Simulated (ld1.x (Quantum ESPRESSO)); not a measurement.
## Pseudopotential generation for Hf (Z = 72): RRKJ, PBEsol, scalar-relativistic.

| Quantity | Value |
| --- | --- |
| Element | hafnium (Hf) |
| Generator | ld1.x (Quantum ESPRESSO) 7.5 |
| Type | norm-conserving RRKJ (Kleinman–Bylander form) |
| Functional | PBEsol |
| Relativity | scalar-relativistic |
| Frozen core | [Kr] 4d10 |
| Valence charge | 26 |
| Reference configuration | 4f13 5s2 5p6 5d3 6s2 6p0 |
| Partial waves | 5s (bound): rc 1.95 bohr; 5p (bound): rc 1.40 bohr; 4f (bound): rc 1.00 bohr; 5d (bound): rc 2.30 bohr |
| Local potential | the d channel |
| Core correction | a·sin(br)/r model core, default radius (core density twice the valence density) |

Occupied shells without a wave of their own: 6s. They enter only through the test configuration that unscreens the potential, and ld1.x also counts them in the model core charge.

All-electron outer shells of the reference configuration (PBEsol, scalar-relativistic, ld1.x):

```csv
shell,level (eV),outermost node (bohr),outermost maximum (bohr)
4p,-387.79,0.25,0.46
4d,-215.27,0.23,0.47
5s,-71.07,0.55,1.01
5p,-38.65,0.59,1.15
4f,-24.65,–,0.45
6s,-5.36,1.34,2.82
5d,-3.74,0.66,1.61
6p,-1.36,1.62,3.90
```

(1) Does the generator finish with these settings?

Answers

(1) No. ld1.x (Quantum ESPRESSO) 7.5 stopped with "run_pseudo: Errors in PS-KS equation": the pseudo-atom solver did not find the valence states with the expected number of nodes, which is the usual sign of a ghost state. Before that it printed "Warning: n=4, l=3 expected 0 nodes, found 1".

Cost: the calculation behind this lasted 1.5 s of wall time on one thread (processor not recorded).
